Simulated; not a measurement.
**Redistribution: GeH2(CH3)2 + C2H3ClGe → GeH2(CH3)Cl + C3H6Ge**

Species: GeH2(CH3)2, singlet; C2H3ClGe `C#[C][GeH2][Cl]`, singlet; GeH2(CH3)Cl, singlet; C3H6Ge `C#[C][GeH2][CH3]`, singlet. The partners trade CH3 for Cl; both sit on Ge, so the bond types are kept.

Shapes, held fixed at every level: PBE0-D4/def2-TZVP. Programs: an electronic-structure code. The zero-point and thermal change to 298 K, harmonic and unscaled (PBE0-D4/def2-TZVP), is +0.3 kJ/mol.

Estimate ΔH(298 K) of this reaction.

The highest level, CCSD(T)/def2-TZVPP, gives ΔH(298 K) = -13.0 kJ/mol; the levels span -14.7 to -11.0. The column of differences is taken from that level and isn't an error. No measured value is set beside it here. Relativity is left out for Ge. Outer-core shells of Ge are correlated in most correlated rows, in sets that cover them unevenly. Core time is wall time times threads, on shared x86 and Arm servers, and rough.

```tsv
level	kind	ΔH(298 K) (kJ/mol)	less CCSD(T)/def2-TZVPP	core time (sum over the molecules)
PBE-D4/def2-TZVPP	GGA	-13.7	-0.7	24 s
B3LYP-D4/def2-TZVPP	global hybrid	-13.9	-0.9	49 s
PBE0-D4/def2-TZVPP	global hybrid	-14.2	-1.2	30 s
r2SCAN0-D4/def2-TZVPP	global hybrid	-14.7	-1.7	51 s
B2PLYP/def2-TZVPP	double hybrid	-13.7	-0.7	52 s
MP2/def2-TZVPP	perturbation theory	-13.0	0.0	–
CCSD(T)/def2-SVP	coupled cluster or CI	-11.0	+2.0	48 s
CCSD(T)/def2-TZVPP	coupled cluster or CI	-13.0	0.0	11 min
```

Timing: 32 timed runs behind this (inputs of 7 to 11 atoms) needed 1.1 s to 4.2 min of wall time each (median 5.2 s), on 2 to 4 threads of Arm Neoverse V1 (where recorded), plus one NVIDIA H100 GPU for one of the runs. Some hosts and some GPUs were shared with other jobs. The program was a development build.
